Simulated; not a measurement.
Results of a calculation; reference values are marked as such.
Species: Bk XXVII. Configuration: [Xe] 4f14 5d3.

Level of theory: Dirac Kohn-Sham, LB94 model potential, spin-unpolarised, spherical densities, finite nucleus; open shells fill j = l - 1/2 first; Fermi nuclear charge, rms radius 5.82 fm (estimated from 0.836 A^(1/3) + 0.57 fm) (a radial shooting solver on a logarithmic mesh with Libxc functionals).

Energy parts (eV):
| part | energy |
|---|---|
| kinetic | 1100315.90 |
| electron-nucleus | -2227493.97 |
| Hartree | 271801.15 |
(The LB94 potential has no energy functional, so no total or exchange-correlation energy is given.)

Orbitals (lengths in bohr, moments of r in powers of bohr; r(90%) holds 90 % of the orbital's charge):
| orbital | occ. | eigenvalue (eV) | r(90%) |
|---|---|---|---|
| 1s1/2 | 2 | -132790.6 | 0.0235 |
| 2s1/2 | 2 | -25899.83 | 0.0825 |
| 2p1/2 | 2 | -25096.81 | 0.0710 |
| 2p3/2 | 4 | -20064.38 | 0.0856 |
| 3s1/2 | 2 | -7164.551 | 0.200 |
| 3p1/2 | 2 | -6786.826 | 0.192 |
| 3p3/2 | 4 | -5610.327 | 0.219 |
| 3d3/2 | 4 | -5005.583 | 0.195 |
| 3d5/2 | 6 | -4773.955 | 0.203 |
| 4s1/2 | 2 | -2371.456 | 0.419 |
| 4p1/2 | 2 | -2196.523 | 0.419 |
| 4p3/2 | 4 | -1879.888 | 0.471 |
| 4d3/2 | 4 | -1599.320 | 0.473 |
| 4d5/2 | 6 | -1541.655 | 0.487 |
| 4f5/2 | 6 | -1173.505 | 0.480 |
| 4f7/2 | 8 | -1157.460 | 0.487 |
| 5s1/2 | 2 | -1020.195 | 0.806 |
| 5p1/2 | 2 | -945.9970 | 0.829 |
| 5p3/2 | 4 | -852.6450 | 0.912 |
| 5d3/2 | 3 | -737.6632 | 0.967 |
| 5d5/2 | 0 | -721.3875 | 0.989 |

The highest occupied level is 5d3/2 at -737.66 eV. The density falls to 0.001 e/bohr^3 at r = 1.54 bohr. Summed over all electrons, <r^2> = 9.081 bohr^2, which gives a Langevin (diamagnetic) susceptibility term of -7.19 x 10^-6 cm^3/mol.

The run behind this took 0.2 s (wall time) on one thread (processor not recorded).
